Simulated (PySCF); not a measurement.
Compound: C₄H₁₁NSi.
InChI=1S/C4H11NSi/c5-6-4-2-1-3-4/h4H,1-3,5-6H2

Torsions of this conformer, `[NH2:1][SiH2:2][CH:3]1[CH2:4][CH2:5][CH2:6]1`: N1–Si2–C3–C4 -62°, H–N1–Si2–C3 -43°, H–N1–Si2–C3 179°.

The closed-shell ground state was solved at several levels (PySCF, density fitting, gas phase, non-relativistic). One conformer (not necessarily the lowest) at the GFN2-xTB geometry, without solvent, vibrations or thermal averaging.

| level | basis functions | total energy (Eh) | HOMO (eV) | LUMO (eV) | gap (eV) | dipole (D) |
| --- | --- | --- | --- | --- | --- | --- |
| wB97X-D/def2-SVPD | 212 | -502.9852 | -9.20 | 2.08 | 11.28 | 1.00 |
| PBE0/pcSseg-1 | 164 | -502.8659 | -7.20 | 0.89 | 8.09 | 1.10 |

Problem. What might PBE0/def2-SVPD (212 basis functions) give for the same quantities?

Solution. Total energy -502.6779 Eh, HOMO -7.28 eV, LUMO 0.43 eV, gap 7.71 eV, dipole 1.00 D.

Problem. Over all these levels, which gives the widest orbital gap and which the narrowest?

Solution. wB97X-D/def2-SVPD (range-separated hybrid) has the widest, 11.28 eV, and PBE0/def2-SVPD (global hybrid, 25 % exact exchange) the narrowest, 7.71 eV. The two share the basis. From the narrowest to the widest the HOMO moves by -1.92 eV and the LUMO by +1.65 eV.

Problem. How far do the dipole and the HOMO energy spread over the levels?

Solution. The dipole runs from 1.00 to 1.10 D (mean 1.03 D) and the HOMO from -9.20 to -7.20 eV.

wB97X-D is run here without its empirical dispersion term; that term would change no orbital, density or response property at a fixed geometry.

Wall time of the runs with 17 atoms in the input: TDDFT wB97X-D/def2-SVPD, 34 s; PBE0/pcSseg-1 NMR shielding, 66 s; TDDFT PBE0/def2-SVPD, 80 s. They ran on one thread (processor not recorded). This isn't a like-for-like benchmark.
